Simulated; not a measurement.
A nudged elastic band was laid between two geometries of C₂H₉ClOSi₂ (15 atoms, charge 0, multiplicity 1).

These are results of an electronic-structure code, RKS PBE-D4/6-31G*, not measurements.

```
movable images  : 7
climbing image  : yes
spring          : 5.0 eV/Å²
optimiser       : quadratic models (default)
start path      : through a guess of the saddle point
force threshold : 0.05 eV/Å
iteration limit : 60
end points      : relaxed
```

Initial state:

```xyz
15
Properties=species:S:1:pos:R:3
O -1.436 -1.505 1.618
Si -0.907 -0.556 0.334
C 0.916 -0.774 -0.073
Si 1.490 0.300 -1.525
C -1.254 1.229 0.876
Cl -0.012 1.820 2.062
H -1.191 -2.447 1.562
H -1.729 -0.814 -0.905
H 1.135 -1.830 -0.319
H 1.505 -0.509 0.824
H 1.161 1.744 -1.281
H 2.972 0.183 -1.736
H 0.804 -0.125 -2.791
H -2.237 1.311 1.366
H -1.239 1.922 0.018
```

Final state:

```xyz
15
Properties=species:S:1:pos:R:3
O -1.174 -1.654 1.399
Si -1.082 -0.639 -0.384
C 0.843 -0.721 -0.381
Si 1.589 0.409 -1.700
C -1.311 1.049 0.592
Cl -0.477 1.142 2.266
H -2.112 -1.859 1.603
H -0.879 -0.978 2.080
H 1.157 -1.754 -0.621
H 1.287 -0.448 0.597
H 1.273 1.851 -1.411
H 3.085 0.281 -1.771
H 1.036 0.094 -3.061
H -2.364 1.285 0.811
H -0.895 1.892 0.011
```

(1) Which bonds break or form, and what moves?

(2) What energy profile does the band end with?

(3) What is the geometry of the highest image?

The band took 24 iterations and roughly 12 core-minutes.

## Answers

(1) Bonds broken: Si2–H8. Bonds formed: O1–H8.

(2) The forces met the threshold. The highest image is number 3 of 0 to 8, 3.00 eV above the first end and 0.92 eV above the last; the last end lies 2.08 eV above the first. The profile has 2 maxima (images 3, 6) with wells between them (image 4): this band takes more than one step, which may be the mechanism or a detour left from its start path. Neighbouring images differ by up to 2.0 eV, so the band resolves the path poorly. A vibrational analysis at the climbing image gives one clearly imaginary mode, 1266i cm⁻¹: a first-order saddle point. The orbitals stay closed-shell, which can raise the energy where a bond breaks towards radicals; this wasn't checked here.

```json
{"image": "0", "path coordinate (Å)": "0.00", "energy (eV)": "0.00", "Si2–H8 (Å)": "1.51", "O1–H8 (Å)": "2.63"}
{"image": "1", "path coordinate (Å)": "0.74", "energy (eV)": "0.05", "Si2–H8 (Å)": "1.51", "O1–H8 (Å)": "2.58"}
{"image": "2", "path coordinate (Å)": "1.49", "energy (eV)": "0.97", "Si2–H8 (Å)": "1.50", "O1–H8 (Å)": "2.07"}
{"image": "3", "path coordinate (Å)": "2.23", "energy (eV)": "3.00", "Si2–H8 (Å)": "1.67", "O1–H8 (Å)": "1.29"}
{"image": "4", "path coordinate (Å)": "3.20", "energy (eV)": "2.31", "Si2–H8 (Å)": "2.47", "O1–H8 (Å)": "0.98"}
{"image": "5", "path coordinate (Å)": "4.17", "energy (eV)": "2.35", "Si2–H8 (Å)": "2.59", "O1–H8 (Å)": "0.98"}
{"image": "6", "path coordinate (Å)": "5.13", "energy (eV)": "2.36", "Si2–H8 (Å)": "2.61", "O1–H8 (Å)": "0.98"}
{"image": "7", "path coordinate (Å)": "6.10", "energy (eV)": "2.24", "Si2–H8 (Å)": "2.62", "O1–H8 (Å)": "0.99"}
{"image": "8", "path coordinate (Å)": "7.06", "energy (eV)": "2.08", "Si2–H8 (Å)": "2.50", "O1–H8 (Å)": "1.00"}
```

(3) 
```xyz
15
Properties=species:S:1:pos:R:3
O -1.597 -1.517 1.495
Si -1.049 -0.411 -0.032
C 0.807 -0.745 -0.230
Si 1.629 0.347 -1.548
C -1.216 1.329 0.750
Cl 0.040 1.707 2.021
H -0.994 -2.295 1.559
H -2.152 -1.615 0.330
H 0.981 -1.799 -0.512
H 1.306 -0.547 0.739
H 1.318 1.796 -1.311
H 3.120 0.176 -1.534
H 1.125 -0.019 -2.914
H -2.199 1.427 1.237
H -1.140 2.116 -0.020
```

Time of the run: 6.2 min on 2 threads of Intel(R) Xeon(R) Platinum 8488C (Sapphire Rapids), with other jobs on the host, peak memory 0.2 GiB.
